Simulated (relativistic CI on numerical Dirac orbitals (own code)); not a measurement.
## Radial parameters of Fl⁷³⁺

Method of calculation: Dirac-Coulomb-Breit CI, separate exchange-only KLI orbitals for each configuration, a model potential for QED, unscaled Slater integrals (own radial code, finite nucleus).

Slater integrals F^k, G^k are unscaled and averaged over j, outside the closed core [Ar] 3d10; ζ comes from projecting the Hamiltonian with its Breit term on Σ l·s of the shell.

- 4s²4p⁶4d⁵: F^2(4d,4d) = 430810, F^4(4d,4d) = 293290, ζ(4d) = 553810 cm⁻¹; <r>(4d) = 0.2293, <r^2>(4d) = 0.06034 (bohr units).
- 4s²4p⁶4d⁴4f: F^2(4d,4d) = 430630, F^4(4d,4d) = 293170, ζ(4d) = 553400, F^2(4d,4f) = 437270, F^4(4d,4f) = 282370, G^1(4d,4f) = 410840, G^3(4d,4f) = 293820, G^5(4d,4f) = 219150, ζ(4f) = 126210 cm⁻¹; <r>(4d) = 0.2294, <r^2>(4d) = 0.06041, <r>(4f) = 0.2089, <r^2>(4f) = 0.0491 (bohr units).
- 4s²4p⁵4d⁶: ζ(4p) = 5.3932e+06, F^2(4d,4d) = 430790, F^4(4d,4d) = 293270, F^2(4p,4d) = 429850, G^1(4p,4d) = 522020, G^3(4p,4d) = 334370, ζ(4d) = 553150 cm⁻¹; <r>(4p) = 0.2256, <r^2>(4p) = 0.05829, <r>(4d) = 0.2293, <r^2>(4d) = 0.06035 (bohr units).

Give the Racah parameters of the d shell in 4s²4p⁶4d⁵.

B = F²/49 − 5F⁴/441 = 5467 cm⁻¹ and C = 35F⁴/441 = 23277 cm⁻¹.

Averages of the first 9 configurations, taken without configuration mixing, which lowers the lowest level and can move excited configurations by several eV; other configurations of the list can lie among them:

```json
{"Configuration": "4s²4p⁶4d⁵", "Parity": "even", "States": "252", "Average energy above the lowest level (eV)": "346.8"}
{"Configuration": "4s²4p⁶4d⁴4f", "Parity": "odd", "States": "2940", "Average energy above the lowest level (eV)": "831.3"}
{"Configuration": "4s²4p⁵4d⁶", "Parity": "odd", "States": "1260", "Average energy above the lowest level (eV)": "1131.5"}
{"Configuration": "4s4p⁶4d⁵4f", "Parity": "odd", "States": "7056", "Average energy above the lowest level (eV)": "2526.6"}
{"Configuration": "4p⁶4d⁷", "Parity": "even", "States": "120", "Average energy above the lowest level (eV)": "3755.4"}
{"Configuration": "4p⁵4d⁸", "Parity": "odd", "States": "270", "Average energy above the lowest level (eV)": "4535.4"}
{"Configuration": "4s²4p⁶4d³5s²", "Parity": "even", "States": "120", "Average energy above the lowest level (eV)": "3282.4"}
{"Configuration": "4s²4p⁶4d²4f5s²", "Parity": "odd", "States": "630", "Average energy above the lowest level (eV)": "3764.6"}
{"Configuration": "4s4p⁶4d³4f5s²", "Parity": "odd", "States": "3360", "Average energy above the lowest level (eV)": "5464.4"}
```

Timing: the calculation behind this took 2 s of wall time on one thread of Arm Neoverse N1. The host was shared with other jobs.
